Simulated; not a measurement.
All-electron atom: Am23+ in [Xe] 4f14 5d4. All-electron calculation, scalar-relativistic Kohn-Sham, PBE, spin-unpolarised, spherical densities, point nucleus. Program: a radial shooting solver on a logarithmic mesh with Libxc functionals.

Normalised radial functions P(r) = r R(r), r in bohr:

r,5p
0.001029,0.0070
0.001535,0.0132
0.00229,0.0247
0.003389,0.0453
0.005056,0.0825
0.007543,0.1452
0.01125,0.2411
0.01679,0.3621
0.02484,0.4540
0.03706,0.3955
0.05529,0.0418
0.08249,-0.4885
0.1231,-0.5475
0.1836,0.3195
0.2717,0.8887
0.4053,-0.2498
0.6046,-1.4806
0.902,-0.9490
1.346,-0.1607
1.991,-0.0054

5p: eigenvalue -730.18 eV, 3 radial nodes at r = 0.0571, 0.163, 0.382 bohr, <r> = 0.664 bohr, 90 % of the charge inside 0.932 bohr.

Time and hardware: the calculation behind this needed 0.23 s of wall time on one thread (processor not recorded).
